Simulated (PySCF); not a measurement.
NICS in rings of unrelated molecules.

Definitions: NICS(0) = −σiso at the ring centroid; NICS(1) = −σiso and NICS(1)zz = −σzz at ±1 Å along the ring normal z. Level: GIAO PBE0/pcSseg-1 (PySCF, non-relativistic, gas phase) on the GFN2-xTB geometries, one conformer each. Atom numbers follow the mapped SMILES.

Question: Order these rings by mean NICS(1)zz, lowest (most negative) first (ppm).
A. ring C3–C4–C5–C6–C7–C8 in `[F:1][CH2:2][C+:3]1[CH2:4][CH2:5][CH2:6][CH2:7][CH2:8]1` (charge +1)
B. ring C3–C4–C5–C6–C7–C8 in `[CH:1]#[C:2][c:3]1[cH:4][cH:5][cH:6][cH:7][c:8]1[C:9](=[CH2:10])[CH3:11]`
C. ring C2–N3–C4–C5–C6–P7 in `[CH3:1][c:2]1[n:3][cH:4][cH:5][cH:6][p:7]1`
D. ring C5–C6–C7–C8–S9 in `[CH3:1][Si@@H:2]([O:3][SiH3:4])[c:5]1[cH:6][cH:7][cH:8][s:9]1`
E. ring C4–C5–C6–C7–C8–C9 in `[O:1]=[CH:2][NH:3][C@H:4]1[CH:5]=[CH:6][CH2:7][CH2:8][CH2:9]1`

Answer: D (-28.2), B (-26.9), C (-25.4), A (-2.2), E (1.4).

```json
{"SMILES": "C[Si@@H](O[SiH3])c1cccs1", "ring": "5-membered ring with S; formal bonds all aromatic", "NICS(0)": "-12.6", "NICS(1)": "-11.8", "NICS(1)zz": "-28.2", "HOMA": "0.80", "rms pucker (Å)": "0.00", "ring atoms with four or more neighbours": "0"}
{"SMILES": "C#Cc1ccccc1C(=C)C", "ring": "6-membered carbocycle; formal bonds all aromatic", "NICS(0)": "-8.6", "NICS(1)": "-10.9", "NICS(1)zz": "-26.9", "HOMA": "0.99", "rms pucker (Å)": "0.00", "ring atoms with four or more neighbours": "0"}
{"SMILES": "Cc1ncccp1", "ring": "6-membered ring with N and P; formal bonds all aromatic", "NICS(0)": "-6.2", "NICS(1)": "-10.3", "NICS(1)zz": "-25.4", "HOMA": "0.87", "rms pucker (Å)": "0.00", "ring atoms with four or more neighbours": "0"}
{"SMILES": "FC[C+]1CCCCC1", "ring": "6-membered carbocycle; formal bonds all single", "NICS(0)": "-1.6", "NICS(1)": "-3.8", "NICS(1)zz": "-2.2", "HOMA": "–", "rms pucker (Å)": "0.28", "ring atoms with four or more neighbours": "5"}
{"SMILES": "O=CN[C@H]1C=CCCC1", "ring": "6-membered carbocycle; formal bonds 1 double, 5 single", "NICS(0)": "-0.6", "NICS(1)": "-2.3", "NICS(1)zz": "1.4", "HOMA": "–", "rms pucker (Å)": "0.20", "ring atoms with four or more neighbours": "4"}
```

NICS(0) gives the same order. The isotropic NICS(1) gives the same order. HOMA uses Krygowski's 1993 parameters; it is left out where a ring has a four-coordinate atom, a triple bond, no multiple bond or a kind of bond without parameters. NICS(1) and NICS(1)zz are means over the two faces.

Timing: 5 timed runs behind this (PBE0/pcSseg-1 NMR shielding; inputs of 13 to 21 atoms) needed 30 to 68 s of wall time each (median 49 s), on one thread of Arm Neoverse V1 or Arm Neoverse V2 (where recorded). Some hosts were shared with other jobs.
